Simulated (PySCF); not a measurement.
oxirane (C2H4O), singlet, at a GFN2-xTB geometry.

PySCF was given this input:
```python
from pyscf import gto, scf, dft

mol = gto.M(
    atom='''
C    -0.00144414    0.73000800   -0.35995311
O    -0.00748305    0.00189188    0.82965293
C     0.00790651   -0.73164183   -0.35653572
H     0.91359944    1.26850639   -0.57927564
H    -0.91922625    1.25674262   -0.59577996
H    -0.90305435   -1.27117243   -0.58986961
H     0.92977134   -1.25940866   -0.57336529
''',
    basis='6-31g',
    verbose=5,
)

mf = dft.RKS(mol)
mf.xc = 'm062x'
mf.kernel()
```

**Question.** What number of basis functions does M062X/6-31G in PySCF give?

**Answer.** 35

**Question.** Give the HOMO-LUMO gap at the level M062X/6-31G.

**Answer.** 13.51 eV

**Question.** Estimate the HOMO energy that M062X/6-31G returns for this input.

**Answer.** -9.39 eV

**Question.** Estimate the nuclear repulsion energy that M062X/6-31G returns for this input.

**Answer.** 76.2985 Eh

**Question.** Give the total energy at the level M062X/6-31G.

**Answer.** -153.6501 Eh

**Question.** Estimate the dipole moment that M062X/6-31G returns for this input.

**Answer.** 2.31 D
